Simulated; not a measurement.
`NC(O)(F)O[SiH3]` + `C[SiH](O)S` → `C[SiH](S)O[SiH3]` + `NC(O)(O)F`  (ligand exchange at the Si–O bond)

Calculated with an electronic-structure code (gas phase, PBE0-D4/def2-TZVP geometries, no zero-point term in ΔE). CBS: MP2 limit from def2 TZ/QZ plus the TZ coupled-cluster correction, frozen cores. DFT in def2-TZVPP. One conformer a species, not always the lowest.

`NC(O)(F)O[SiH3]`:

```xyz
12

N     1.807    0.581   -0.727
C     0.682    0.348    0.106
O     0.850   -0.785    0.864
F     0.597    1.443    0.941
O    -0.504    0.239   -0.563
Si   -1.875   -0.472    0.070
H     1.843   -0.125   -1.451
H     1.735    1.493   -1.159
H     1.724   -0.737    1.264
H    -2.959   -0.022   -0.833
H    -1.773   -1.950    0.032
H    -2.127   -0.012    1.456
```

`C[SiH](O)S`:

```xyz
10

C     0.596    0.474    1.151
Si   -0.507    0.176   -0.307
O    -1.267   -1.253   -0.010
S     0.553    0.147   -2.168
H     1.111    1.432    1.053
H     0.008    0.485    2.072
H     1.346   -0.316    1.235
H    -1.478    1.282   -0.519
H    -1.784   -1.625   -0.726
H     1.424   -0.801   -1.781
```

`C[SiH](S)O[SiH3]`:

```xyz
13

C     0.173    0.079    2.084
Si    0.897   -0.006    0.380
S     1.072    2.016   -0.304
O    -0.060   -0.883   -0.617
Si   -1.267   -0.670   -1.707
H     0.001   -0.929    2.469
H     0.849    0.600    2.767
H    -0.783    0.609    2.076
H     2.230   -0.652    0.359
H     1.792    1.698   -1.393
H    -2.369    0.138   -1.121
H    -0.756    0.013   -2.922
H    -1.780   -2.013   -2.071
```

`NC(O)(O)F`:

```xyz
9

N    -1.180   -0.090   -0.234
C     0.197   -0.128    0.095
O     0.542    0.776    1.063
O     0.991    0.090   -1.003
F     0.443   -1.402    0.576
H    -1.443    0.857   -0.475
H    -1.735   -0.398    0.554
H     1.504    0.797    1.122
H     0.682   -0.502   -1.698
```

```
  level  ΔE (kJ/mol)
PBE0-D4        -22.7
ωB97M-V        -20.6
```

Q: What does CCSD(T)/CBS give? (Best estimate.)

A: Computed: -21.9 kJ/mol. The listed levels differ from it by -0.8, 1.3 kJ/mol.

Largest T1 diagnostic among the species: 0.011.

In def2-TZVPP, CCSD(T) changes the Hartree–Fock value by +4.4 kJ/mol (the triples alone add +0.8 kJ/mol) and MP2 changes it by +4.6 kJ/mol.

CCSD(T)/CBS has its own doubt, a few kJ/mol and more with outer-core shells, so smaller differences from it don't rank the levels.

Wall times of runs on species here (9 to 13 atoms): PBE0-D4/def2-TZVPP single point (4 runs), 2.7 to 6.5 s each on 2 to 4 threads; B97M-V/def2-TZVPP single point (2 runs), 7.5 to 12 s each on 2 threads; wB97M-V/def2-TZVPP single point (4 runs), 8.5 to 23 s each on 2 to 4 threads; PBE0-D4/def2-TZVP relaxation (4 runs), 23 s to 6.5 min each on 2 to 4 threads; PBE0-D4/def2-TZVP vibrational analysis (2 runs), 1.8 to 2.5 min each on 2 threads; CCSD(T)/def2-TZVPP single point (4 runs), 1.9 to 8.2 min each on 2 to 4 threads. They ran on various AMD EPYC and Arm Neoverse processors. The hosts were shared, and the program was a development build.
